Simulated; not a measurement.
The numbers below are computed, except where a source is named.
Polarisability of the dubnium ion Db6+, [Rn] 5f13, at imaginary frequency. Code: a radial shooting solver on a logarithmic mesh with Libxc functionals. Model: scalar-relativistic Kohn-Sham, LB94 model potential, spin-polarised, spherical densities, finite nucleus; open shells are filled with parallel spins first (spin-orbit coupling, left out, can overturn this in heavy ions); Fermi nuclear charge, rms radius 5.96 fm (estimated from 0.836 A^(1/3) + 0.57 fm). Response by self-consistent Sternheimer equations with the Hartree and adiabatic LDA kernel, the relativistic mass of each level held fixed and spin-orbit coupling left out.

| w (hartree) | alpha1(iw) (bohr^3) |
|---|---|
| 0.00266 | 3.077 |
| 0.0143 | 3.077 |
| 0.0360 | 3.076 |
| 0.0697 | 3.074 |
| 0.118 | 3.067 |
| 0.186 | 3.052 |
| 0.280 | 3.022 |
| 0.413 | 2.960 |
| 0.605 | 2.840 |
| 0.892 | 2.616 |
| 1.35 | 2.232 |
| 2.12 | 1.669 |
| 3.59 | 1.021 |
| 6.94 | 0.4529 |
| 17.5 | 0.1102 |

Static values: alpha1 = 3.077 bohr^3 (0.4560 angstrom^3; uncoupled 5.899). C6 = 17.24, triple-dipole C9 = 37.49 atomic units. One-pole (London) frequency 4 C6 / (3 alpha1^2) = 2.428 hartree, against 3.945 for minus the highest occupied eigenvalue.

Time and hardware: the run behind this took 2.4 s (wall time) on one thread (processor not recorded).
